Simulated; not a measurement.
`N=[CH][AlH][NH2]` → Al• + C• + 5 H• + 2 N•  (atomization)

Program: an electronic-structure code. Geometries: PBE0-D4/def2-TZVP. ΔE: electronic, gas phase. CCSD(T)/CBS adds triple-zeta CCSD(T) − MP2 to the extrapolated MP2 energy (def2 sets, frozen cores). This one scheme is used for every species, atoms too. DFT in def2-TZVPP. B3LYP here is the variant with VWN-RPA as its local correlation; programs differ in this. HSE06 is defined as in plane-wave codes. No spin–orbit coupling; open shells (•) take unrestricted orbitals. Spin–orbit coupling would lower the free atoms: a little for Al, C. One conformer a species, not always the lowest.

`N=[CH][AlH][NH2]`:

```xyz
9

N    -2.147    0.399    0.757
C    -0.877    0.320    0.863
Al    0.063   -0.219   -0.789
N     1.824   -0.368   -0.727
H    -2.592    0.680    1.636
H    -0.381    0.543    1.824
H    -0.691   -0.517   -2.142
H     2.402   -0.636   -1.507
H     2.398   -0.201    0.084
```

```csv
level,ΔE (eV),difference from CCSD(T)/CBS
LDA (SPW92),36.99,4.66
PBE-D4,33.06,0.73
revPBE-D4,32.20,-0.13
r2SCAN-D4,32.15,-0.18
B97M-V,32.45,0.12
PBE0-D4,32.19,-0.14
B3LYP-D4,32.51,0.18
r2SCANh-D4,31.87,-0.46
r2SCAN0-D4,31.46,-0.87
HSE06-D4,32.22,-0.11
BHLYP-D4,31.24,-1.09
CAM-B3LYP-D4,32.58,0.25
ωB97X-V,32.47,0.14
ωB97M-V,32.49,0.16
B2PLYP,32.05,-0.28
PBE-QIDH,31.76,-0.57
PBE,32.92,0.59
revPBE,31.77,-0.56
BLYP,32.38,0.05
r2SCAN,32.12,-0.21
PBE0,32.07,-0.26
r2SCANh,31.83,-0.50
r2SCAN0,31.42,-0.91
HSE06,32.10,-0.23
BHLYP,31.07,-1.26
CAM-B3LYP,32.46,0.13
LC-ωPBE,32.16,-0.17
HF/def2-SVP,21.88,-10.45
MP2/def2-SVP,30.31,-2.02
CCSD(T)/def2-SVP,30.04,-2.29
HF/def2-TZVPP,21.82,-10.51
MP2/def2-TZVPP,31.69,-0.64
SCS-MP2/def2-TZVPP,31.85,-0.48
CCSD/def2-TZVPP,30.68,-1.65
HF/def2-QZVPP,21.90,-10.43
MP2/def2-QZVPP,32.33,0.00
SCS-MP2/def2-QZVPP,32.59,0.26
HF/CBS(def2),21.92,-10.41
MP2/CBS(def2),32.76,0.43
CCSD/CBS(def2),31.76,-0.57
CCSD(T)/CBS,32.33,0
```

Largest T1 diagnostic among the species: 0.018.

Leaving LDA and LC-ωPBE aside and taking each functional with its dispersion term where it has one, the values spread over 1.82 eV, from BHLYP-D4 to PBE-D4. LDA lies +4.06 eV from PBE without D4, its usual overbinding. The D4 term adds +0.23 eV with B3LYP and +0.12 eV with PBE0; it sums over pairs of atoms, weighted by their polarisabilities, and B3LYP, whose exchange is more repulsive, gets the larger term.

For atomizations the MP2-based limit and the directly extrapolated one differ by several kJ/mol either way, and by 10 to 25 for some Ge, Se and Sn compounds, so smaller differences from it don't rank the levels.

Wall times of runs on species here (9 atoms): revPBE-D4/def2-TZVPP single point, 1.6 s; PBE0-D4/def2-TZVPP single point, 2.1 s; B3LYP-D4/def2-TZVPP single point, 3.3 s; r2SCAN-D4/def2-TZVPP single point, 4.4 s; MP2/def2-QZVPP single point, 15 s; PBE0-D4/def2-TZVP vibrational analysis, 90 s. They ran on 2 threads of Arm Neoverse V2. The hosts were shared, and the program was a development build.
